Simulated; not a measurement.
Reaction: AsH3 (arsane, SMILES [AsH3]) → AsH2 (SMILES [AsH2], doublet) + H (doublet) (the As-H bond breaks)
Each species at its own B3LYP-D3(BJ)/def2-TZVP minimum.

Total energies in hartree. UHF or UKS for unpaired electrons; spin-orbit terms are left out. Cores are frozen in correlated methods (noble-gas shells, and filled d and f shells in the p block). No relativity. Where a partner has so few electrons that a lower coupled-cluster level is exact, that level stands in.

| species | HF/cc-pVTZ | CCSD(T)/cc-pVTZ | HF/cc-pVQZ | CCSD(T)/cc-pVQZ | CCSDT(Q)/cc-pVQZ |
|---|---|---|---|---|---|
| 1: AsH3 (arsane, SMILES [AsH3]) | -2235.97331 | -2236.16305 | -2235.97699 | -2236.17656 | -2236.17756 |
| 2: AsH2 (SMILES [AsH2], doublet) | -2235.38487 | -2235.53976 | -2235.38830 | -2235.55147 | -2235.55243 |
| 3: H (doublet) | -0.49981 | -0.49981 | -0.49995 | -0.49995 | -0.49995 |

Q: Work out the bond dissociation energy (enthalpy at 298 K, B3LYP-D3(BJ) rigid-rotor harmonic-oscillator terms) in kJ/mol: take Hartree-Fock from cc-pVQZ, extrapolate the CCSD(T) correlation energy as X^-3 (X = 3, 4), and add CCSDT(Q) - CCSD(T) in cc-pVQZ. The further terms named in the bracket sum to -0.00727 hartree. 1 hartree = 2625.5 kJ/mol.

A: 
Species 1: correlation (64·(-0.19957) - 27·(-0.18974))/37 = -0.20674; step -0.00100; E1 = -2235.97699 + (-0.20674) + (-0.00100) = -2236.18473
Species 2: correlation (64·(-0.16317) - 27·(-0.15489))/37 = -0.16921; step -0.00096; E2 = -2235.38830 + (-0.16921) + (-0.00096) = -2235.55847
Species 3: correlation (64·(0.00000) - 27·(0.00000))/37 = 0.00000; step +0.00000; E3 = -0.49995 + (0.00000) + (+0.00000) = -0.49995
-1·E1 +1·E2 +1·E3 -0.00727 = 0.11904 hartree = 312.5 kJ/mol.
